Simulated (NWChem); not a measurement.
System: GaH4OF; SMILES of its parts O.[F][GaH2]

```xyz
7

Ga     0.2966    -0.4750     0.0065
H      0.8224    -0.9421     1.4081
H      0.8629    -0.7576    -1.4373
F     -1.4800    -0.0883    -0.0026
O      0.3194     1.6941     0.0717
H     -0.6641     1.6103     0.0779
H      0.5498     2.0563    -0.8010
```
Atoms are numbered in this order, from 1.

Results from NWChem. Pople sets run with spherical d functions. Medium grid unless said otherwise, to which SCAN and Minnesota functionals are sensitive. All runs use the structure optimised with B3LYP/6-31G* (spherical d). Total energies of different functionals are on different scales.

```csv
level,energy (Ha),highest occupied level (eV),orbital gap (eV),dipole (D)
B3LYP/6-31G*,-2102.1265,-8.00,7.54,2.83
PBE/6-31G*,-2101.5979,-6.76,5.80,2.81
LRC-wPBEh/6-31G*,-2101.6646,-10.10,11.51,2.84
HCTH/407/6-31G*,-2103.0712,-6.97,5.92,2.79
B97-D/6-31G*,-2102.9326,-6.83,5.97,2.82
MPW1K/6-31G*,-2102.1353,-9.31,9.63,2.87
M06-2X/6-31G*,-2101.9988,-9.48,9.77,2.90
MN15/6-31G*,-2102.2167,-8.88,9.37,2.90
M06-L/6-31G*,-2102.0049,[?],[?],2.87
r2SCAN0/6-31G*,-2101.9301,-8.49,8.62,2.87
```

**Question.** Fill in the missing entries.

**Answer.** 
- M06-L/6-31G*, highest occupied level (eV): -7.15
- M06-L/6-31G*, orbital gap (eV): 6.66
